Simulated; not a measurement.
Trial structure: SbH2(CH3), start shape: T-shaped, trans H/H.

```xyz
7

Sb    -1.4008     0.0000     0.0000
H     -1.4008     0.0000     1.7226
H     -1.4008     0.0000    -1.7226
C      0.7777     0.0000     0.0000
H      1.1416     0.0000     1.0275
H      1.1416    -0.8898    -0.5137
H      1.1416     0.8898    -0.5137
```
Charge 0, spin multiplicity 1.

Task: Where does a relaxation with PBE-D3(BJ)/def2-TZVP with def2 ECPs, restricted as run take it?

Result: After 8 energy evaluations the energy has fallen by 29.5 kcal/mol and the intended bonds are there, in a shape that is trigonal planar. The end point (Cs): first-order saddle, 990i cm⁻¹. The lowest imaginary mode moves mainly H2, H3. The symmetry of the start probably held the run here.
Followed downhill from there, the structure relaxes by a further 47.2 kcal/mol and now the bonds are those of the previous point, in a shape that is pyramidal, angles summing to 278° (now against before: H–Sb 1.73 against 1.66 Å; C–Sb 2.19 against 2.15 Å; sorted bond angles differing by up to 28°; H–C–Sb–H torsions 45/46/75/76/166/167° against 0/62/118/180°). The end point (Cs): minimum.

Final geometry:
```xyz
7

Sb    -1.2252    -0.6361     0.1440
H     -1.6778     0.7411     1.0845
H     -1.6521     0.1976    -1.3082
C      0.8756    -0.0368     0.0314
H      1.3459    -0.2332     1.0024
H      1.3704    -0.6438    -0.7362
H      0.9634     1.0252    -0.2180
```

Bonds are judged by distance (1.2 times the sum of covalent radii, 1.32 for bridging hydrogen, 1.5 where pieces are held stiffly; atoms across a flat four-ring of two O, N, S or halogen bridges, and doubly bridged s-block atoms, are not joined).

The first relaxation and Hessian took around 50 core-seconds (rough).
